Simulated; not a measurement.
Values are calculated unless marked as measured or tabulated.
Ac4+, 85 electrons, occupied as [Xe] 4f14 5d10 6s1.75 6p5 7s0.25 (fractional occupations, a model configuration). Code: a radial shooting solver on a logarithmic mesh with Libxc functionals. Model: Dirac Kohn-Sham, PBE, spin-unpolarised, spherical densities, finite nucleus; open shells fill j = l - 1/2 first; Fermi nuclear charge, rms radius 5.6697 fm.

Normalised radial functions P(r) = r R(r) (large component), r in bohr:

r,5d3/2,7s1/2
0.0006567,0.0000,0.0219
0.0008971,0.0000,0.0270
0.001226,0.0001,0.0331
0.001674,0.0002,0.0399
0.002287,0.0003,0.0471
0.003125,0.0007,0.0540
0.004235,0.0014,0.0592
0.005786,0.0030,0.0609
0.007904,0.0063,0.0558
0.0108,0.0133,0.0404
0.01475,0.0275,0.0120
0.01999,0.0543,-0.0269
0.02731,0.1045,-0.0690
0.03732,0.1874,-0.0920
0.05098,0.3032,-0.0678
0.06965,0.4192,0.0138
0.09515,0.4475,0.1085
0.129,0.2739,0.1172
0.1762,-0.1427,-0.0166
0.2407,-0.5728,-0.1695
0.3288,-0.5807,-0.1071
0.4492,0.0256,0.1553
0.6137,0.8372,0.2477
0.8317,1.1981,-0.0381
1.136,0.9413,-0.3748
1.552,0.4526,-0.2525
2.121,0.1291,0.2908
2.897,0.0192,0.6727
3.958,0.0012,0.5425
5.364,0.0000,0.2091
7.328,0.0000,0.0327
10.01,0.0000,0.0017

5d3/2: eigenvalue -119.56 eV, 2 radial nodes at r = 0.160, 0.445 bohr, <r> = 0.942 bohr, 90 % of the charge inside 1.37 bohr. 7s1/2: eigenvalue -28.833 eV, 6 radial nodes at r = 0.0163, 0.0667, 0.171, 0.377, 0.808, 1.82 bohr, <r> = 3.24 bohr, 90 % of the charge inside 4.52 bohr.

Time and hardware: the run behind this needed 0.26 s on one thread of Intel Xeon Platinum 8259CL. The host was shared with other jobs, which can slow a run.
